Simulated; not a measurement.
Computed with an electronic-structure code on PBE0-D4/def2-TZVP structures; ΔE is electronic, products minus reactants. CCSD(T)/CBS is the MP2 limit (def2-TZVPP, def2-QZVPP) plus CCSD(T) − MP2 in def2-TZVPP, frozen cores. Functionals use def2-TZVPP. For Se outer-core shells are correlated without core-valence functions, which leaves a few kJ/mol of doubt a bond. Scalar relativity is left out up to krypton. Each species was taken in one conformer, which may not be the lowest.

`N=C(N)[Se][SiH3]` + `CCF` → `FC[Se][SiH3]` + `CC(=N)N`  (formal exchange of groups at the Se–C bond)

| level | ΔE (kJ/mol) |
| --- | --- |
| ωB97M-V | 14.0 |
| r2SCAN | 19.4 |
| SCS-MP2/def2-QZVPP | 17.9 |
| HF/CBS(def2) | 5.3 |

**Question.** What does CCSD(T)/CBS give? (Best estimate.)

**Answer.** Computed: +16.1 kJ/mol. The listed levels differ from it by -2.1, 3.3, 1.8, -10.8 kJ/mol.

Largest T1 diagnostic among the species: 0.013.

In def2-TZVPP, CCSD(T) changes the Hartree–Fock value by +10.5 kJ/mol (the triples alone add +3.1 kJ/mol) and MP2 changes it by +15.3 kJ/mol. The D4 term adds +4.0 kJ/mol with B3LYP and +2.2 kJ/mol with PBE0; it sums over pairs of atoms, weighted by their polarisabilities, and B3LYP, whose exchange is more repulsive, gets the larger term.

B3LYP here is the variant with VWN-RPA as its local correlation; programs differ in this.

CCSD(T)/CBS has its own doubt, a few kJ/mol and more with outer-core shells, so smaller differences from it don't rank the levels.

Wall times of runs on species here (8 to 11 atoms): PBE0-D4/def2-TZVPP single point (4 runs), 1.6 to 14 s each; wB97M-V/def2-TZVPP single point (4 runs), 6.5 to 39 s each; PBE0-D4/def2-TZVP relaxation (4 runs), 9.5 s to 3.5 min each; CCSD(T)/def2-TZVPP single point (4 runs), 9.5 s to 7 min each. They ran on 2 to 4 threads of various AMD EPYC, Arm Neoverse and Intel Xeon processors (where recorded). Some hosts were shared with other jobs. The program was a development build.
